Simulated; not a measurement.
H7NSi2, charge +1, doublet, at a GFN2-xTB geometry (a state made from the parent by changing its charge; the spin is typed, not shown lowest); the program with MP2/6-31G.

This input is right and runs as meant.

The program was given this input:
Input:
```yaml
crystal:
  periodic: [false, false, false]
  atoms:
    - {symbol: Si, position_ang: [1.57720490, -0.21844012, 0.33719565]}
    - {symbol: N, position_ang: [-0.03462093, -0.41558879, -0.33441382]}
    - {symbol: Si, position_ang: [-1.55864659, 0.44121370, -0.15793536]}
    - {symbol: H, position_ang: [2.43384184, -0.15398708, -0.86251371]}
    - {symbol: H, position_ang: [1.53144398, 0.95247478, 1.19537894]}
    - {symbol: H, position_ang: [1.82435616, -1.52111277, 0.98754272]}
    - {symbol: H, position_ang: [-0.10026846, -1.20362026, -0.96852287]}
    - {symbol: H, position_ang: [-2.49882484, -0.62606735, 0.23482359]}
    - {symbol: H, position_ang: [-1.88220977, 0.82663940, -1.54636792]}
    - {symbol: H, position_ang: [-1.32580884, 1.51596464, 0.79091202]}
basis:
  gaussian:
    orbitals: 6-31G
total_charge: 1
magnetization: {spin_polarized: true, initial_magnetization: 1}
correlation: {method: mp2}
```

It converges to -636.15583 Eh.

Edit:
```diff
 crystal:
-  periodic: [false, false, false]
   atoms:
```

Task: Predict the outcome of the edited job.

Result: periodic was left out. The program stops before any SCF cycle: `Error: YAML parse error: error: line 2 column 3: crystal: missing field 'lattice' (a structure is typed as 'lattice' and 'atoms', a molecule's as 'atoms' in Å alone, or read from a run's directory, 'checkpoint')`.

Edit:
```diff
   atoms:
-    - {symbol: Si, position_ang: [1.57720490, -0.21844012, 0.33719565]}
+    - {symbol: Si, position: [1.57720490, -0.21844012, 0.33719565]}
```

Task: Predict the outcome of the edited job.

Result: position was typed without its unit. The program stops before any SCF cycle: `Error: invalid value for 'crystal.atoms': an atom of a molecule in open space has symbol and position_ang alone`.

Edit:
```diff
   gaussian:
-    orbitals: 6-31G
+  orbitals: 6-31G
 total_charge: 1
```

Task: What happens when this is run?

Result: The block under gaussian lost its indent. The program stops before any SCF cycle: `Error: YAML parse error: error: line 15 column 11: 'gaussian:' is empty; name the basis at 'orbitals', or remove the key`.

Edit:
```diff
 crystal:
-  periodic: [false, false, false]
+  periodic: [true, true, true]
   atoms:
```

Task: What happens when this is run?

Result: periodic was left true beside a Gaussian basis. The program stops before any SCF cycle: `Error: YAML parse error: error: line 2 column 3: crystal: missing field 'lattice' (a structure is typed as 'lattice' and 'atoms', a molecule's as 'atoms' in Å alone, or read from a run's directory, 'checkpoint')`.
